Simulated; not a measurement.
# What each rung costs, and what it gives

The pair of F⁻ (SMILES [F-], atom 1) and CH$_{2}$F$_{2}$ (SMILES FCF, atoms 2–6), both closed shells, in one local arrangement (a lower one may exist), relaxed at PBE0-D4/def2-TZVPD:

F1  (-1.227, 0.148, -1.984)
F2  (0.449, 1.152, 0.968)
C3  (0.167, -0.052, 0.354)
F4  (1.374, -0.715, 0.256)
H5  (-0.446, -0.625, 1.062)
H6  (-0.318, 0.093, -0.657)
(Å)

Interaction energies are counterpoise-corrected; the time is that of the whole pair.

Program: an electronic-structure code. Basis: as named in each row. Cores are frozen in the correlated methods. B3LYP uses VWN-RPA correlation. Extrapolation: Hartree–Fock as exp(−7.88 √X), correlation as X^−2.97.

Times are rough, for one single point on 4 threads of a shared host (Arm Neoverse V1).

The estimate by CCSD(T) at an estimated basis limit (MP2 extrapolated from triple and quadruple zeta, plus CCSD(T) − MP2 in triple zeta) is -21.84 kcal/mol.

```tsv
method	basis	time (s)	interaction energy (kcal/mol)	method less estimate
HF	STO-3G	under 1	-21.16	0.69
PBE-D4	STO-3G	under 1	-18.78	3.06
SPW92	def2-SVP	under 1	-29.63	-7.79
B3LYP-D4	6-31G	under 1	-28.84	-6.99
PBE-D4	def2-SVP	under 1	-24.60	-2.76
PBE0-D4	def2-SVP	under 1	-25.93	-4.09
CCSD(T)	def2-SVP	under 1	-21.26	0.58
revPBE-D4	def2-TZVPPD	under 1	-19.90	1.94
PBE-D4	def2-TZVPPD	1	-21.53	0.31
BLYP-D4	def2-TZVPPD	1	-20.38	1.46
PBE0-D4	def2-TZVPPD	1	-22.57	-0.73
HSE06-D4	def2-TZVPPD	1	-22.55	-0.71
B3LYP-D4	def2-TZVPPD	2	-21.82	0.02
wB97M-V	def2-SVP	2	-24.40	-2.56
r2SCAN-D4	def2-TZVPPD	2	-22.11	-0.27
B2PLYP	def2-TZVPPD	2	-20.93	0.92
wB97X-V	def2-TZVPPD	3	-21.57	0.28
wB97M-V	def2-TZVPPD	4	-21.75	0.10
B97M-V	def2-TZVPPD	4	-21.20	0.64
MP2	def2-QZVPPD	6	-20.94	0.90
CCSD(T)	def2-TZVPPD	44	-20.75	1.09
```

The T1 diagnostic stays at or below 0.023.
